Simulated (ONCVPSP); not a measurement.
Potentials for At (Z = 85) compared

Generated with ld1.x 7.5 (TM, RRKJ, ultrasoft, PAW), atompaw 4.2 or ONCVPSP 4.0.1. The cutoff is in Ry: for ld1.x and atompaw files where the sum of valence levels is converged to 10 mRy in a Bessel basis, for ONCV files where the hardest occupied wave has 1 mHa per electron of residual kinetic energy. The error is the largest all-electron minus pseudo excitation energy over each file’s own four to seven test configurations (ionisations up to +4, promotions, holes and added fractions of an electron), all of which were solved. The labels leave out finer settings (local radius, basis sizes, second energies), which also bear on the numbers. Spin-polarised tests are not counted. The rows are a selection from randomly drawn settings: files with unsolved tests, undetermined cutoffs or missed reference levels are left out.

A true bound ghost makes a file unfit for plane-wave use even where its test errors are small: the radial tests pick states by their node count and pass the ghost by.

| potential | cutoff (Ry) | largest error (meV) | bound ghosts |
| --- | --- | --- | --- |
| ONCV, PBEsol, scalar-relativistic, rc 1.40/1.55/1.80 (spd), local smoothed, core correction yes, reference 5s2 5p6 5d10 6s2 6p5, qcut 7.9/8.5/7.3, projectors 2/3/1 | 58 | -31 | none |
| ONCV, PBE, scalar-relativistic, rc 1.45/1.75/1.75 (spd), local smoothed, core correction yes, reference 5p6 5d10 6s2 6p5, qcut 3.6/6.7/9.1, projectors 2/2/2 | 123 | -40 | s |
| ONCV, PBE, scalar-relativistic, rc 1.20/1.40/1.72 (spd), local smoothed, core correction yes, reference 5s2 5p6 5d10 6s1.5 6p5.5, qcut 11/12.5/12, projectors 2/2/2 | 106 | -32 | none |
| ONCV, PBEsol, fully relativistic, rc 1.70/2.05/2.15 (spd), local s, core correction no, reference 6s2 6p3, qcut 3/3.8/4.4, projectors 0/2/2 | 85 | -13 | none |

Fill in the row for At: ONCV, LDA (Perdew-Wang 92), scalar-relativistic, rc 1.60/1.95/1.15 (spd), local smoothed, core correction yes, reference 5d10 6s2 6p4.5, qcut 3.6/5/7.5, projectors 2/2/2.

cutoff 58 Ry, largest error -94 meV, bound ghosts: s, p.

Fill in the row for At: ONCV, revPBE, scalar-relativistic, rc 1.25/1.45/1.65/1.80 (spdf), local smoothed, core correction yes, reference 5s2 5p6 5d10 6s2 6p3, qcut 10.4/10.8/9/6.1, projectors 3/3/2/1.

cutoff 82 Ry, largest error -35 meV, bound ghosts: none.

Timing: 6 timed runs behind this needed 3.6 to 6.5 s of wall time each (median 5 s), on one thread (processor not recorded).
